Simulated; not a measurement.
Computed with an electronic-structure code on PBE0-D4/def2-TZVP structures; ΔE is electronic, products minus reactants. CBS: MP2 limit from def2 TZ/QZ plus the TZ coupled-cluster correction, frozen cores. This one scheme is used for every species. DFT in def2-TZVPP. For Ge outer-core shells are correlated without core-valence functions, which leaves a few kJ/mol of doubt a bond. Scalar relativity is left out up to krypton. One conformer a species, not always the lowest.

`NC#[C][GeH3]` + `CCO` → `CC[O][GeH3]` + `C#CN`  (ligand exchange at a Ge–C bond)

(1) Is it downhill or uphill in electronic energy at CCSD(T)/CBS, and by how much? (Estimate.)

(2) What do these levels give: BLYP-D4, r2SCAN-D4, r2SCAN0-D4, CAM-B3LYP-D4, PBE-QIDH, PBE, revPBE, r2SCANh, CAM-B3LYP, CCSD(T)/def2-SVP, CCSD(T)/def2-TZVPP, HF/CBS(def2)? (Best estimate.)

Largest T1 diagnostic among the species: 0.012.

Answers

(1) The calculation gave: Nearly level: ΔE = -0.8 kJ/mol.

(2) Computed: BLYP-D4 -7.1, r2SCAN-D4 -0.3, r2SCAN0-D4 1.8, CAM-B3LYP-D4 -6.2, PBE-QIDH 4.3, PBE 4.5, revPBE 5.9, r2SCANh 1.2, CAM-B3LYP -4.7, CCSD(T)/def2-SVP -3.8, CCSD(T)/def2-TZVPP 0.9, HF/CBS(def2) -6.6 kJ/mol.

Leaving LDA and LC-ωPBE aside and taking each functional with its dispersion term where it has one, the values, not all of them listed here, spread over 11.9 kJ/mol, from BLYP-D4 to HSE06-D4. At CCSD(T), def2-SVP lies −3.0 kJ/mol from the extrapolated value and def2-TZVPP +1.7 kJ/mol. In def2-TZVPP, CCSD(T) changes the Hartree–Fock value by +5.9 kJ/mol (the triples alone add +0.5 kJ/mol) and MP2 changes it by +6.5 kJ/mol.

Wall times of runs on species here (6 to 12 atoms): HSE06-D4/def2-TZVPP single point, 0.6 s on 2 threads; CAM-B3LYP-D4/def2-TZVPP single point (4 runs), 0.65 to 4.3 s each on 2 to 4 threads; r2SCAN-D4/def2-TZVPP single point (4 runs), 0.95 to 6 s each on 2 to 4 threads; PBE0-D4/def2-TZVP vibrational analysis (4 runs), 15 s to 2.9 min each on 2 to 4 threads. The processor was Arm Neoverse V1 (where recorded). Some hosts were shared, so the times are rough. The program was a development build.
